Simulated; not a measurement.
Reactions of `[F][GeH2][SiH3]`.

Isolated molecules relaxed with PBE0-D4/def2-TZVP; ΔE leaves out vibrations. CCSD(T)/CBS adds triple-zeta CCSD(T) − MP2 to the extrapolated MP2 energy (def2 sets, frozen cores). This one scheme is used for every species. Functionals use def2-TZVPP. B3LYP here is the variant with VWN-RPA as its local correlation; programs differ in this. For Ge outer-core shells are correlated without core-valence functions, which leaves a few kJ/mol of doubt a bond. Scalar relativity is left out up to krypton. One conformer a species, not always the lowest.

```csv
reaction,CCSD(T)/CBS(def2) (eV)
`[F][GeH2][SiH3]` + `BO[SiH](O)F` → `BO[SiH2][GeH2][F]` + `O[SiH2]F`,?
`[F][GeH2][SiH3]` + `CO[SiH](C)N` → `CO[SiH](C)[SiH3]` + `[NH2][GeH2][F]`,0.63
`[F][GeH2][SiH3]` + CH₃SH → `C[S][GeH2][SiH3]` + H–F,-0.03
`[F][GeH2][SiH3]` + `OC(O)(O)O` → `OC(O)(O)O[SiH3]` + `[F][GeH3]`,?
`[F][GeH2][SiH3]` + `CNC(O)O` → `OC(O)N[SiH3]` + `[CH3][GeH2][F]`,-1.07
`[F][GeH2][SiH3]` + `[NH2][GeH3]` → `[SiH3][NH][GeH3]` + `[F][GeH3]`,-0.43
`[F][GeH2][SiH3]` + `F[SiH2]C#[C][GeH3]` → `F[SiH2][GeH2][SiH3]` + `FC#[C][GeH3]`,2.21
```

Question: Fill in the missing values. (Estimate.)

Answer: the program gave: `[F][GeH2][SiH3]` + `BO[SiH](O)F` → `BO[SiH2][GeH2][F]` + `O[SiH2]F`: +0.40 eV; `[F][GeH2][SiH3]` + `OC(O)(O)O` → `OC(O)(O)O[SiH3]` + `[F][GeH3]`: -0.69 eV.

Largest T1 diagnostic: 0.013, for `BO[SiH2][GeH2][F]`.

Wall-clock times of runs on species here (2 to 15 atoms): PBE0-D4/def2-TZVPP single point (21 runs), 0.15 to 8.5 s each on 2 to 4 threads, plus one NVIDIA H100 GPU for 2 of the runs; PBE0-D4/def2-TZVP vibrational analysis (13 runs), 1.2 s to 9 min each on 2 to 4 threads. They ran on various AMD EPYC, Arm Neoverse and Intel Xeon processors (where recorded). Some hosts and some GPUs were shared, so the times are rough. The program was a development build.
